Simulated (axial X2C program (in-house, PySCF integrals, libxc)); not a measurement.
**Worked dissociation energy of RaP: PBE0, spin-free**

Computed with an axial X2C code built on PySCF integrals. Spin-free means the one-electron spin-free X2C Hamiltonian. Basis: Ra dyall-cv3z [15s17p11d7f1g], P dyall-v3z [8s7p2d1f] (cores contracted in-house); Gaussian nuclei, density fitting, unrestricted open shells. Masses: Ra 226.025 u, P 30.974 u.

Molecular state: M_S = 1/2, Λ = 1 (beyond evenly filled blocks: π+α, π+β, π-α).

* E(Ra) (2M_S = 0, M_L = 0): -24981.567338 hartree
* E(P) (2M_S = 3, M_L = 0): -341.969706 hartree
* E(RaP) at Re: -25323.585055 hartree
* ωe: 261.8 cm⁻¹
* ωexe: 1.13 cm⁻¹

Question: Work out De and D0.

Answer: De = -24981.567338 + (-341.969706) − (-25323.585055) = 0.04801 hartree = 1.306 eV. The zero-point energy is ωe/2 − ωexe/4 = 131 cm⁻¹ = 0.016 eV, so D0 = 1.290 eV.

The state is a single determinant with fixed occupations, the lowest that a limited PBE0 search found. Dissociation energies refer to the lowest single-determinant-based atoms at the same level and basis. PBE0 can misorder states that lie within some tenths of an eV, so this need not be the ground state of the molecule. The nearest other spin-free determinant of the search, M_S = 3/2, Λ = 0, lies 0.29 eV up at the distance of the search. Without a current term, density functionals place determinants with orbital angular momentum somewhat too high. The determinant is spin-polarised beyond a pure state at some levels (its spin-free form has ⟨S²⟩ too high), which makes Re and μ there less reliable.

Each atomic determinant is the lowest at this level and need not be a pure term. Totals compare only within one Hamiltonian and basis.

Run time: the calculation behind this (2 atoms in its input) needed 9.4 s of wall time on one thread of Intel Xeon Platinum 8581C (Emerald Rapids). The host was shared with other jobs, which can slow a run.
